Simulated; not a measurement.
Kr XXX, configuration [He] 2s2 2p3.

All-electron calculation, Dirac Kohn-Sham, PBE, spin-unpolarised, spherical densities, point nucleus; open shells fill j = l - 1/2 first. Program: a radial shooting solver on a logarithmic mesh with Libxc functionals.

Energy parts (eV):
| part | energy |
|---|---|
| total | -54073.979 |
| kinetic | 56007.807 |
| electron-nucleus | -114209.371 |
| Hartree | 5313.334 |
| exchange-correlation | -1185.749 |

Orbitals (lengths in bohr, moments of r in powers of bohr):
1s1/2: occ. 2; eigenvalue (eV) -16046.38; <r^4> 0.00001362; <1/r> 36.84
2s1/2: occ. 2; eigenvalue (eV) -3488.924; <r^4> 0.002140; <1/r> 8.677
2p1/2: occ. 2; eigenvalue (eV) -3363.115; <r^4> 0.001373; <1/r> 8.616
2p3/2: occ. 1; eigenvalue (eV) -3301.891; <r^4> 0.001479; <1/r> 8.324
3s1/2: occ. 0; eigenvalue (eV) -1447.457; <r^4> 0.05404; <1/r> 3.641
3p1/2: occ. 0; eigenvalue (eV) -1406.250; <r^4> 0.04660; <1/r> 3.602
3p3/2: occ. 0; eigenvalue (eV) -1389.804; <r^4> 0.04885; <1/r> 3.523
3d3/2: occ. 0; eigenvalue (eV) -1340.972; <r^4> 0.02906; <1/r> 3.444
3d5/2: occ. 0; eigenvalue (eV) -1336.707; <r^4> 0.02952; <1/r> 3.422

The highest occupied level is 2p3/2 at -3301.9 eV. For comparison, the ionisation energy in NIST's Atomic Spectra Database is 3380 eV (semi-empirical). In exact Kohn-Sham theory the highest level is minus the ionisation energy, but local and semilocal functionals leave it too shallow, through self-interaction and a potential that decays too fast; potentials with the right tail come closer.

Beside tabulated values, note that spin-unpolarised runs miss the spin-polarisation part of the exchange energy of open shells.

Time and hardware: the run behind this needed 0.04 s on one thread (processor not recorded).
